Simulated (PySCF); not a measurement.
# Structure and largest two-photon cross section among the few lowest singlets (linear parallel light, single beam, Lorentzian half width 0.1 eV, states within 0.08 eV summed)

Level of theory: PySCF 2.14.0, TDDFT CAM-B3LYP/aug-cc-pVDZ excited states, vertical, gas phase. Geometry: PBE0-D3(BJ)/def2-SVP.

Each molecule in one low-energy conformer.

Q: How does the largest two-photon cross section among the few lowest singlets (linear parallel light, single beam, Lorentzian half width 0.1 eV, states within 0.08 eV summed) change along this series?
- O=Cc1ccc(Cl)cc1 (H on C replaced by Cl)
- Nc1ccc(C=O)cc1 (H on C replaced by NH2)
- CCc1ccc(C=O)cc1 (H on C replaced by C2H5)
- O=Cc1ccc(C=O)cc1 (H on C replaced by CHO)

A: 
| molecule | S1 (eV) | f(S1) | largest σ (GM) | at photon λ (nm) |
| --- | --- | --- | --- | --- |
| O=Cc1ccc(Cl)cc1 | 3.86 | 0.000 | 5.1 | 486 |
| Nc1ccc(C=O)cc1 | 4.01 | 0.000 | 4.5 | 532 |
| CCc1ccc(C=O)cc1 | 3.90 | 0.000 | 3.4 | 478 |
| O=Cc1ccc(C=O)cc1 | 3.68 | 0.000 | 0.0 | – |

The largest two-photon cross section among the few lowest singlets (linear parallel light, single beam, Lorentzian half width 0.1 eV, states within 0.08 eV summed) is lowest for O=Cc1ccc(C=O)cc1 and highest for O=Cc1ccc(Cl)cc1.

Timing: 4 timed runs behind this (inputs of 14 to 20 atoms) needed 1.8 to 2.5 min of wall time each, on one thread of Arm Neoverse V1 or Arm Neoverse V2. The hosts were shared with other jobs, which can slow a run.
